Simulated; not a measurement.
Values are calculated unless marked as measured or tabulated.
Ionisation of neutral bohrium, [Rn] 5f14 6d5 7s2, to Bh+, [Rn] 5f14 6d4 7s2, under several functionals. Scalar-relativistic Kohn-Sham, spin-polarised, spherical densities, finite nucleus; open shells are filled with parallel spins first (spin-orbit coupling, left out, can overturn this in heavy ions); a radial shooting solver on a logarithmic mesh with Libxc functionals. Known Delta-SCF values: HCTH/407 9.934 eV; PBEsol 9.531 eV; BLYP 9.177 eV. What does LDA (Slater exchange, VWN5 correlation) give, and what is its highest occupied eigenvalue?

Answer. 9.638 eV by Delta-SCF; the 6d eigenvalue is -5.427 eV. NIST: 7.7 eV (semi-empirical).

Timing: 16 timed runs behind this needed 0.44 to 0.51 s of wall time each (median 0.47 s), on one thread of Arm Neoverse N1. The hosts were shared with other jobs.
